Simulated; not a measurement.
A run on C₃H₇NSi, SMILES `C#CN(C)[SiH3]` with other settings.

```yaml
crystal:
  periodic: [false, false, false]
  atoms:
    - {symbol: C, position_ang: [-0.217928, 2.905845, 1.210986]}
    - {symbol: C, position_ang: [-0.203127, 1.512687, 0.641148]}
    - {symbol: N, position_ang: [-0.184679, -0.029115, -0.000658]}
    - {symbol: C, position_ang: [-1.008088, -1.334673, 0.969965]}
    - {symbol: Si, position_ang: [1.143062, -0.458133, -1.675053]}
    - {symbol: H, position_ang: [-0.239007, 4.139351, 1.703078]}
    - {symbol: H, position_ang: [-0.359638, -1.569804, 2.151178]}
    - {symbol: H, position_ang: [-1.027978, -2.488262, 0.243398]}
    - {symbol: H, position_ang: [-2.295699, -0.972226, 1.243207]}
    - {symbol: H, position_ang: [1.067246, 0.966062, -2.854845]}
    - {symbol: H, position_ang: [0.515519, -2.024441, -2.448139]}
    - {symbol: H, position_ang: [2.906443, -0.716418, -1.141764]}
basis:
  gaussian: {orbitals: STO-3G}
magnetization: {spin_polarized: true, initial_magnetization: 2}
hamiltonian: {xc: {name: B2PLYP}}
```

```sh
$ dft run in.yaml --threads 4 --pin off --events-out ev --progress --plain --max-ram 10444MiB
```

Shortened log:

```
Functional definition: B2PLYP
460 factors; integrals over basis functions are off by at most 3.9e-5 eV
mean field evaluation 1: about -12406.5150 eV, gradient 1.5e1 eV
mean field evaluation 2: about -12406.4825 eV, gradient 1.4e1 eV
mean field evaluation 4: about -12408.6328 eV, gradient 4.4e0 eV
mean field evaluation 8: about -12409.0660 eV, gradient 1.2e0 eV
mean field evaluation 16: about -12409.5246 eV, gradient 2.8e-3 eV
mean field evaluation 96: about -12409.1323 eV, gradient 2.7e-6 eV
mean field -12409.52456009 eV, -456.0416161055 hartree, gradient 1.5e-6 eV, S^2 2.857145; 6 other end points of the search recorded, 0 dependent functions left out
9 core orbitals not correlated: weight in the atoms' cores, before any rotation towards them, 1.000 or more for the frozen orbitals, at most 0.000 for the correlated occupied ones
reference -12409.52471388 eV, -456.0416217570 hartree; 15, 13 occupied and 12, 14 virtual orbitals, 460 factors
second order -12.26359847 eV of doubles, -0.00000000 eV of singles
Total energy: -12412.83588546 eV, -456.1633050684 hartree
```

It took 3.7 s on 4 threads of an AMD EPYC 7R13 on a shared host, with 0.15 GiB of host memory at the peak.
